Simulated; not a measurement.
Reaction (formal exchange of groups at the Si–C bond): `O[SiH2]/C=[CH]\[GeH2][OH]` + `[SiH3][SnH3]` → `O[SiH2][SnH2][SiH3]` + `C=[CH][GeH2][OH]`

Program: an electronic-structure code. Geometries: PBE0-D4/def2-TZVP. ΔE: electronic, gas phase. CBS: MP2 limit from def2 TZ/QZ plus the TZ coupled-cluster correction, frozen cores. Functionals use def2-TZVPP. def2 core potentials past Kr. For Ge, Sn outer-core shells are correlated without core-valence functions, which leaves a few kJ/mol of doubt a bond. Scalar relativity is left out up to krypton. One conformer a species, not always the lowest.

Problem. Is it downhill or uphill in electronic energy at CCSD(T)/CBS, and by how much? (Best estimate.)

Solution. The calculation gave: Downhill: ΔE = -0.18 eV.

Problem. What do these levels give: PBE-D4, PBE0-D4, ωB97X-V, r2SCAN, PBE0, HF/def2-TZVPP, SCS-MP2/def2-TZVPP, CCSD/def2-TZVPP, CCSD(T)/def2-TZVPP, HF/def2-QZVPP, SCS-MP2/def2-QZVPP, MP2/CBS(def2)? (Best estimate.)

Solution. The program gave: PBE-D4 -0.23, PBE0-D4 -0.21, ωB97X-V -0.13, r2SCAN -0.17, PBE0 -0.24, HF/def2-TZVPP -0.15, SCS-MP2/def2-TZVPP -0.13, CCSD/def2-TZVPP -0.14, CCSD(T)/def2-TZVPP -0.13, HF/def2-QZVPP -0.15, SCS-MP2/def2-QZVPP -0.16, MP2/CBS(def2) -0.19 eV.

Largest T1 diagnostic among the species: 0.013.

The D4 term adds +0.06 eV with B3LYP and +0.03 eV with PBE0; it sums over pairs of atoms, weighted by their polarisabilities, and B3LYP, whose exchange is more repulsive, gets the larger term.

B3LYP here is the variant with VWN-RPA as its local correlation; programs differ in this.

Wall-clock times of runs on species here (8 to 14 atoms): PBE-D4/def2-TZVPP single point (4 runs), 1.9 to 3.6 s each on 2 to 4 threads, plus one NVIDIA H100 GPU for one of the runs; PBE0-D4/def2-TZVP vibrational analysis, 2.1 min on 2 threads. They ran on various AMD EPYC, Arm Neoverse and Intel Xeon processors (where recorded). Some hosts and some GPUs were shared with other jobs. The program was a development build.
